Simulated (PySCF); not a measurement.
**Si2GeH7SOF**

Si2GeH7SOF is a small molecule, neutral, singlet. The structure, one conformer, was relaxed in the gas phase by PBE0-D3(BJ)/def2-SVP. No frequency run checks that it is a minimum.

SMILES: [OH][Ge]([F])([SiH3])[S][SiH3]

Coordinates in Å:
```
Ge1    -0.546   -0.591    0.376
Si2    -2.367    0.787   -0.273
F3      0.165   -1.337   -1.048
S4      1.177    0.451    1.316
Si5     2.551    0.406   -0.355
O6     -1.105   -1.886    1.432
H7     -3.447   -0.052   -0.866
H8     -2.855    1.498    0.942
H9     -1.846    1.762   -1.273
H10     1.923    0.969   -1.583
H11     3.666    1.292    0.087
H12     3.074   -0.962   -0.612
H13    -0.379   -2.353    1.863
```

Shieldings: GIAO PBE0/pcSseg-1. Shifts are against computed references at the same level: H TMS (σ 31.27 ppm), Si TMS (σ 352.0 ppm). Core levels by delta-SCF with SCAN, pcX-2 on the ionised atom and pcseg-1 elsewhere, spin-free X2C (2p3/2 is the spin-free 2p value less a third of a first-order spin-orbit splitting); from the vacuum level, for chosen atoms.

**Question.** Give the shieldings and core levels atom by atom.

**Answer.** 
```json
{"atoms": "Ge1", "bonded to": "1 F + 1 O + 1 S + 1 Si", "σ (ppm)": "1219.1", "δ (ppm)": "-", "core level (eV)": "-"}
{"atoms": "Si2", "bonded to": "1 Ge + 3 H", "σ (ppm)": "450.1", "δ (ppm)": "-98.1", "core level (eV)": "2p3/2 107.24"}
{"atoms": "F3", "bonded to": "1 Ge", "σ (ppm)": "305.8", "δ (ppm)": "-", "core level (eV)": "1s 691.02"}
{"atoms": "S4", "bonded to": "1 Ge + 1 Si", "σ (ppm)": "715.2", "δ (ppm)": "-", "core level (eV)": "2p3/2 168.72"}
{"atoms": "Si5", "bonded to": "1 S + 3 H", "σ (ppm)": "405.9", "δ (ppm)": "-53.9", "core level (eV)": "2p3/2 107.24"}
{"atoms": "O6", "bonded to": "1 Ge + 1 H", "σ (ppm)": "234.2", "δ (ppm)": "-", "core level (eV)": "1s 538.23"}
{"atoms": "H7 H8 H9", "bonded to": "1 Si", "σ (ppm)": "27.45", "δ (ppm)": "3.82", "core level (eV)": "-"}
{"atoms": "H10 H11 H12", "bonded to": "1 Si", "σ (ppm)": "26.62", "δ (ppm)": "4.64", "core level (eV)": "-"}
{"atoms": "H13", "bonded to": "1 O", "σ (ppm)": "28.96", "δ (ppm)": "2.31", "core level (eV)": "-"}
```

Values are those of this one static structure, with the three H of a rotating XH3 group averaged; atoms that internal rotation interchanges would show their mean in an NMR spectrum.

**Question.** By CAM-B3LYP/def2-SVPD (TDDFT singlets, Tamm-Dancoff triplets, ionisation by delta-SCF), where does absorption start, and what does vertical ionisation take?

**Answer.** The lowest singlet lies at 5.86 eV (f 0.049), the strongest of the first 6 at 7.23 eV (f 0.165), the lowest triplet at 5.37 eV; vertical ionisation takes 9.59 eV.

Shieldings and excitations lack spin-orbit coupling, which matters at and next to atoms heavier than Zn.

Time and hardware: 3 timed runs behind this (inputs of 13 atoms) took 41 s to 3.1 min of wall time each, on one thread of Arm Neoverse V1. Of these: PBE0/pcSseg-1 NMR shielding, 41 s; TDDFT CAM-B3LYP/def2-SVPD, 3.1 min. Each time covers all that its run computed. The hosts were shared, so the times are rough.
